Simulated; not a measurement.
Results of a calculation; reference values are marked as such.
Tm+, 68 electrons, occupied as [Xe] 4f13 7d1 (not the ground configuration).

Level of theory: scalar-relativistic Kohn-Sham, SCAN, spin-polarised, spherical densities, finite nucleus; open shells are filled with parallel spins first (spin-orbit coupling, left out, can overturn this in heavy ions); meta-GGA in the generalised Kohn-Sham scheme; Fermi nuclear charge, rms radius 5.2256 fm (a radial shooting solver on a logarithmic mesh with Libxc functionals).

Energy parts (hartree):
part                       energy
total                 -13567.4681
kinetic                14744.6822
electron-nucleus      -33315.5982
Hartree                 5289.5211
exchange-correlation    -286.0732

Orbitals (lengths in bohr, moments of r in powers of bohr):
| orbital | occ. | eigenvalue (hartree) | <1/r> |
|---|---|---|---|
| 1s up | 1 | -2181.783 | 79.07 |
| 1s down | 1 | -2181.783 | 79.07 |
| 2s up | 1 | -369.3495 | 18.44 |
| 2s down | 1 | -369.3486 | 18.44 |
| 2p up | 3 | -326.0201 | 16.97 |
| 2p down | 3 | -326.0194 | 16.97 |
| 3s up | 1 | -83.73969 | 6.815 |
| 3s down | 1 | -83.72052 | 6.816 |
| 3p up | 3 | -70.52915 | 6.348 |
| 3p down | 3 | -70.50920 | 6.349 |
| 3d up | 5 | -54.21286 | 6.006 |
| 3d down | 5 | -54.19658 | 6.007 |
| 4s up | 1 | -17.03368 | 2.869 |
| 4s down | 1 | -16.99178 | 2.868 |
| 4p up | 3 | -12.67268 | 2.623 |
| 4p down | 3 | -12.63157 | 2.622 |
| 4d up | 5 | -6.86729 | 2.317 |
| 4d down | 5 | -6.82660 | 2.316 |
| 4f up | 7 | -0.56821 | 1.697 |
| 4f down | 6 | -0.53141 | 1.686 |
| 5s up | 1 | -2.44045 | 1.079 |
| 5s down | 1 | -2.43212 | 1.076 |
| 5p up | 3 | -1.44655 | 0.8915 |
| 5p down | 3 | -1.44007 | 0.8893 |
| 7d up | 1 | -0.08156 | 0.1008 |

The highest occupied level is 7d up at -2.219 eV. Spin moment in Bohr magnetons: 2. Summed over all electrons, <r^2> = 237.8 bohr^2, which gives a Langevin (diamagnetic) susceptibility term of -188 x 10^-6 cm^3/mol. The spin density at the nucleus is 0.243 e/bohr^3 (1s 0.004, 2s -0.404, 3s -4.877, 4s 2.089, 5s 3.431). The electron density at the nucleus is 1.002e+06 e/bohr^3 (large components only).

Timing: the calculation behind this took 0.31 s (wall time) on one thread (processor not recorded).
